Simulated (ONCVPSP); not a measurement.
**Scattering properties, ONCV potential for Er**

Er, optimised norm-conserving Vanderbilt (ONCV), made with ONCVPSP 4.0.1 (Wu-Cohen, fully relativistic). Core [Kr] 4d10, reference 4f12 5s2 5p6 6s2. Waves: 5s+6s: rc 2.05 bohr, ncon 4, nbas 9, qcut 7.6 1/bohr, 2 projectors; 5p: rc 2.20 bohr, ncon 3, nbas 7, qcut 5.5 1/bohr, 2 projectors, debl 1.1 Ha; d scattering state at 0.18 Ha: rc 1.70 bohr, ncon 3, nbas 7, qcut 5.7 1/bohr, 3 projectors, debl 2.9 Ha; 4f: rc 0.95 bohr, ncon 4, nbas 9, qcut 14.8 1/bohr, 1 projector. Local part: polynomial inside 0.65 bohr (lpopt 5, dvloc0 4 Ha). Core correction: Teter function, fcfact 5.75, rcfact 1.55.

Open shells are filled in proportion to 2j + 1.

In the d channel the program set the typed energies aside and used 0.050, 2.950, 5.850 Ha (j = l + 1/2; the other j can differ).

The phase is arctan(r·R′/R) of the radial function R(r), unwrapped; energies in Ha, scanned from -3 to 5 Ha. A pole is an energy at which the radial function vanishes at the test radius. The pseudo phase is shifted by a multiple of π to meet the all-electron one at the reference energy, and phase errors are pseudo minus all-electron; the curves can meet again beyond the range given. Levels narrower than the energy grid can be missing from the lists of poles.

```
channel  radius (bohr)  reference energy (Ha)  poles, all-electron  poles, pseudo  unbroken range about the reference energy with phases within 0.05 rad  phase error 1 Ha above the reference energy (rad)
      s           2.08                  -0.14          -1.64, 4.34    -1.64, 4.20                                                        the whole range                                             -0.002
   p3/2           2.23                  -0.91          -0.53, 4.55    -0.53, 4.35                                                        the whole range                                             +0.000
   p1/2           2.23                  -1.11          -0.83, 4.13    -0.83, 4.01                                                        the whole range                                             -0.000
   d5/2           1.72                   0.05                 2.73           2.73                                                        the whole range                                             -0.000
   d3/2           1.72                   0.05                 2.61           2.61                                                        the whole range                                             -0.000
   f7/2           0.96                  -0.10                 1.85           1.96                                                              below 4.0                                             +0.005
   f5/2           0.96                  -0.14                 1.77           1.88                                                              below 3.9                                             +0.005
```

Note: ghosts flagged at negative energy: s at -701.1 eV, p3/2 at -220.3 eV, p1/2 at -177.9 eV; GHOST(+) flagged for d5/2 at 236.5 eV, d3/2 at 252.0 eV. A true bound ghost makes a file unfit for plane-wave use.

Phases in the s channel:

| E (Ha) | all-electron | pseudo |
| --- | --- | --- |
| -2.98 | 1.170 | 1.170 |
| -2.54 | 0.921 | 0.921 |
| -2.10 | -0.803 | -0.803 |
| -1.66 | -1.561 | -1.561 |
| -1.22 | -1.726 | -1.726 |
| -0.78 | -1.837 | -1.837 |
| -0.34 | -1.967 | -1.967 |
| 0.10 | -2.189 | -2.189 |
| 0.54 | -2.699 | -2.700 |
| 0.98 | -3.614 | -3.616 |
| 1.42 | -4.163 | -4.165 |
| 1.86 | -4.390 | -4.392 |
| 2.30 | -4.506 | -4.508 |
| 2.74 | -4.576 | -4.579 |
| 3.18 | -4.625 | -4.629 |
| 3.62 | -4.663 | -4.668 |
| 4.06 | -4.694 | -4.702 |
| 4.50 | -4.722 | -4.735 |
| 4.94 | -4.750 | -4.771 |

The ONCVPSP run behind this took 12 s of wall time on one thread (processor not recorded).
